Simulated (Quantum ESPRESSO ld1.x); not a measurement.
The numbers below are computed, except where a source is named.
All-electron atom: Zr in [Kr] 4d2.5 5s1.5 (fractional occupations, a model configuration).

Code: ld1.x of Quantum ESPRESSO 7.5. Model: Dirac Kohn-Sham, PW91, spin-unpolarised, spherical densities, point nucleus; open shells are shared between the two j in proportion to 2j + 1.

Energy parts (eV):
part                   energy
total                  -97950
kinetic                101223
electron-nucleus      -236409
Hartree                 40360
exchange-correlation    -3124

Orbitals (lengths in bohr, moments of r in powers of bohr; <r^-3> diverges for s and p1/2):
| orbital | occ. | eigenvalue (eV) | <r^-3> | <r> | small-component weight |
|---|---|---|---|---|---|
| 1s1/2 | 2 | -17818.8 | - | 0.03706 | 2.12e-02 |
| 2s1/2 | 2 | -2467.53 | - | 0.1623 | 4.31e-03 |
| 2p1/2 | 2 | -2258.94 | - | 0.1386 | 4.31e-03 |
| 2p3/2 | 4 | -2173.03 | 2035 | 0.1430 | 4.18e-03 |
| 3s1/2 | 2 | -403.357 | - | 0.4583 | 1.12e-03 |
| 3p1/2 | 2 | -325.691 | - | 0.4550 | 1.07e-03 |
| 3p3/2 | 4 | -312.014 | 328.0 | 0.4654 | 1.03e-03 |
| 3d3/2 | 4 | -175.011 | 46.47 | 0.4505 | 9.16e-04 |
| 3d5/2 | 6 | -172.513 | 44.50 | 0.4540 | 9.06e-04 |
| 4s1/2 | 2 | -53.4106 | - | 1.215 | 2.35e-04 |
| 4p1/2 | 2 | -32.6460 | - | 1.352 | 1.91e-04 |
| 4p3/2 | 4 | -30.8789 | 42.44 | 1.384 | 1.84e-04 |
| 4d3/2 | 1 | -3.0248 | 2.328 | 2.381 | 7.33e-05 |
| 4d5/2 | 1.5 | -2.9048 | 2.197 | 2.415 | 7.16e-05 |
| 5s1/2 | 1.5 | -4.1634 | - | 3.806 | 2.61e-05 |

The highest occupied level is 4d5/2 at -2.905 eV. The density falls to 0.001 e/bohr^3 at r = 5.01 bohr.

Cost: the run behind this took 0.86 s on one thread of Intel Xeon at 2.6 GHz. The host was shared, so the time is rough.
